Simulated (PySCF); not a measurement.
Isomers of C5H13FOSi2, mass 164.049 u with the commonest isotopes. Method used: PBE0/pcSseg-1 in PySCF (dipole) on a GFN2-xTB geometry, gas phase. One conformer each, none proved a minimum here; rigid rotors.

**Question.** Order these by dipole moment, largest first.
A. `[CH3:1][SiH2:2][CH2:3][C@H:4]([SiH2:5][F:6])[C:7]([CH3:8])=[O:9]` with C1–Si2–C3–C4 141°, Si2–C3–C4–Si5 169°, C3–C4–Si5–F6 54°, C3–C4–C7–C8 178°
B. `[CH3:1][SiH:2]([CH3:3])[Si@@H:4]([CH3:5])[C@H:6]([F:7])[CH:8]=[O:9]` with C1–Si2–Si4–C5 162°, Si2–Si4–C6–F7 59°, Si4–C6–C8–O9 -72°
C. `[F:1][CH2:2][C:3]1([O:4][CH2:5][SiH3:6])[CH2:7][SiH2:8][CH2:9]1` with F1–C2–C3–O4 78°, C2–C3–O4–C5 -61°, C3–O4–C5–Si6 -161°, C2–C3–C7–Si8 104°, C3–C7–Si8–C9 10°, C7–Si8–C9–C3 -10°, C2–C3–C9–Si8 -103°
D. `[CH2:1]=[C:2]([F:3])[CH2:4][Si@:5]([CH3:6])([SiH3:7])[O:8][CH3:9]` with C1–C2–C4–Si5 99°, C2–C4–Si5–C6 70°, C4–Si5–O8–C9 179°

**Answer.** A (2.77 D), B (2.38 D), D (1.88 D), C (1.18 D).

**Question.** Order these by rotational constant B, smallest first.
A. `[CH3:1][O:2][C@@H:3]([F:4])[SiH2:5][SiH2:6][CH:7]1[CH2:8][CH2:9]1` with C1–O2–C3–F4 67°, O2–C3–Si5–Si6 -49°, C3–Si5–Si6–C7 -63°, Si5–Si6–C7–C8 -151°
B. `[CH3:1][SiH:2]([CH3:3])[SiH2:4][C@@:5]([CH3:6])([F:7])[CH:8]=[O:9]` with C1–Si2–Si4–C5 -59°, Si2–Si4–C5–C6 -163°, Si4–C5–C8–O9 73°
C. `[CH3:1][SiH2:2][CH2:3][C@H:4]([SiH2:5][F:6])[C:7]([CH3:8])=[O:9]` with C1–Si2–C3–C4 141°, Si2–C3–C4–Si5 169°, C3–C4–Si5–F6 54°, C3–C4–C7–C8 178°
D. `[CH3:1][CH2:2][C@H:3]1[CH2:4][Si@:5]([F:6])([O:7][SiH3:8])[CH2:9]1` with C1–C2–C3–C4 177°, C4–Si5–O7–Si8 137°
E. `[CH2:1]=[C:2]([F:3])[CH2:4][Si@:5]([CH3:6])([SiH3:7])[O:8][CH3:9]` with C1–C2–C4–Si5 99°, C2–C4–Si5–C6 70°, C4–Si5–O8–C9 179°
F. `[CH3:1][SiH:2]([CH3:3])[SiH2:4][C@@H:5]([CH:6]=[O:7])[CH2:8][F:9]` with C1–Si2–Si4–C5 -86°, Si2–Si4–C5–C6 57°, Si4–C5–C6–O7 -69°, Si4–C5–C8–F9 175°

**Answer.** D (506.4 MHz), F (574.0 MHz), A (625.8 MHz), B (673.1 MHz), C (741.0 MHz), E (756.6 MHz).

**Question.** Order these by rotational constant A, smallest first.
A. `[CH3:1][SiH:2]([CH3:3])[SiH2:4][C@@H:5]([CH:6]=[O:7])[CH2:8][F:9]` with C1–Si2–Si4–C5 -86°, Si2–Si4–C5–C6 57°, Si4–C5–C6–O7 -69°, Si4–C5–C8–F9 175°
B. `[CH3:1][SiH:2]([CH3:3])[SiH2:4][C@@:5]([CH3:6])([F:7])[CH:8]=[O:9]` with C1–Si2–Si4–C5 -59°, Si2–Si4–C5–C6 -163°, Si4–C5–C8–O9 73°
C. `[CH2:1]=[C:2]([F:3])[CH2:4][Si@:5]([CH3:6])([SiH3:7])[O:8][CH3:9]` with C1–C2–C4–Si5 99°, C2–C4–Si5–C6 70°, C4–Si5–O8–C9 179°
D. `[F:1][CH2:2][C:3]1([O:4][CH2:5][SiH3:6])[CH2:7][SiH2:8][CH2:9]1` with F1–C2–C3–O4 78°, C2–C3–O4–C5 -61°, C3–O4–C5–Si6 -161°, C2–C3–C7–Si8 104°, C3–C7–Si8–C9 10°, C7–Si8–C9–C3 -10°, C2–C3–C9–Si8 -103°
E. `[CH3:1][CH2:2][C@H:3]1[CH2:4][Si@:5]([F:6])([O:7][SiH3:8])[CH2:9]1` with C1–C2–C3–C4 177°, C4–Si5–O7–Si8 137°
F. `[CH3:1][SiH:2]([CH3:3])[Si@@H:4]([CH3:5])[C@H:6]([F:7])[CH:8]=[O:9]` with C1–Si2–Si4–C5 162°, Si2–Si4–C6–F7 59°, Si4–C6–C8–O9 -72°

**Answer.** F (1386 MHz), C (1494 MHz), D (1708 MHz), B (1752 MHz), A (2101 MHz), E (3151 MHz).

```
                        SMILES  point group  Ia (u·Å²)  Ib (u·Å²)  Ic (u·Å²)      κ  μa (D)  μb (D)  μc (D)
     C=C(F)C[Si@](C)([SiH3])OC           C1     338.19     668.00     780.66  -0.74    1.87    0.03    0.14
C[SiH](C)[Si@@H](C)[C@H](F)C=O           C1     364.64     662.17     805.49  -0.64    2.06    0.24    1.18
 C[SiH](C)[SiH2][C@@](C)(F)C=O           C1     288.43     750.87     819.92  -0.90    1.51    0.97    0.19
  C[SiH2]C[C@H]([SiH2]F)C(C)=O           C1     358.25     681.98     981.80  -0.49    2.40    0.99    0.98
  C[SiH](C)[SiH2][C@@H](C=O)CF           C1     240.55     880.45    1043.86  -0.89    1.15    2.18    1.29
       FCC1(OC[SiH3])C[SiH2]C1           C1     295.90     746.15     905.58  -0.79    1.14    0.21    0.24
  CC[C@H]1C[Si@](F)(O[SiH3])C1           C1     160.40     998.08    1027.38  -0.99    0.18    1.24    0.10
  CO[C@@H](F)[SiH2][SiH2]C1CC1           C1     292.60     807.56     863.39  -0.93    1.08    0.32    0.26
```

Time and hardware: 8 timed runs behind this (PBE0/pcSseg-1 NMR shielding; inputs of 22 atoms) needed 59 s to 2 min of wall time each (median 1.8 min), on one thread of various AMD EPYC and Arm Neoverse processors. The hosts were shared with other jobs.
